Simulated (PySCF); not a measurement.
The vertical singlet excitations below were computed for one of the candidates. Method: TDDFT PBE0/def2-SVPD, vertical, gas phase, core orbitals frozen in the response in PySCF. Geometries: GFN2-xTB, one conformer each.

```json
{"state": "S1", "λ (nm)": "211.0", "f": "0.016"}
{"state": "S2", "λ (nm)": "206.7", "f": "0.0036"}
{"state": "S3", "λ (nm)": "197.9", "f": "0.0022"}
{"state": "S4", "λ (nm)": "195.5", "f": "0.0023"}
{"state": "S5", "λ (nm)": "186.0", "f": "0.0023"}
{"state": "S6", "λ (nm)": "175.5", "f": "0.0072"}
{"state": "S7", "λ (nm)": "167.4", "f": "0.011"}
{"state": "S8", "λ (nm)": "166.8", "f": "0.049"}
```

Triplets computed (Tamm–Dancoff): 4.91, 5.37, 5.39 eV.

Orbital energies (eV): HOMO-3 -9.53, HOMO-2 -8.76, HOMO-1 -8.58, HOMO -8.06, LUMO -0.86, LUMO+1 -0.33, LUMO+2 0.23.

Problem. Which candidate is it?
A. `C#C[SiH2]N[SiH2]C(F)(F)F`
B. `C#CCN[SiH2][Si](F)(F)F`
C. `COC1=C(C)[Si@@H](F)[SiH2]1`

Solution. A. Its S1, at 5.88 eV, is the highest among the candidates; the nearest of the others has S1 at 5.47 eV. S1 is HOMO→LUMO (87%). Löwdin shares by element: HOMO nitrogen 54%, carbon 14% or more, silicon 10% or more (atoms not listed hold the other 21%); LUMO silicon 32%, carbon 31% or more (atoms not listed hold the other 37%). At the same level the other candidates give, for their lowest levels:
- `C#CCN[SiH2][Si](F)(F)F`: 240 nm (f 0.005); 209 nm (f 0.025); 202 nm (f 0.005); 191 nm (f 0.037); 184 nm (f 0.001); T1 4.86 eV; HOMO -7.70, LUMO -1.23 eV
- `COC1=C(C)[Si@@H](F)[SiH2]1`: 227 nm (f 0.052); 215 nm (f 0.052); 208 nm (f 0.005); 205 nm (f 0.027); 198 nm (f 0.011); T1 4.03 eV; HOMO -6.90, LUMO -0.41 eV

Conformer computed: `[CH:1]#[C:2][SiH2:3][NH:4][SiH2:5][C:6]([F:7])([F:8])[F:9]`: C2–Si3–N4–Si5 -68°, Si3–N4–Si5–C6 -178°, N4–Si5–C6–F7 -171°.

Run times: 3 timed runs behind this (TDDFT PBE0/def2-SVPD; inputs of 15 to 17 atoms) took 1.7 to 1.9 min of wall time each, on one thread of Arm Neoverse N1. The hosts were shared with other jobs, which can slow a run.
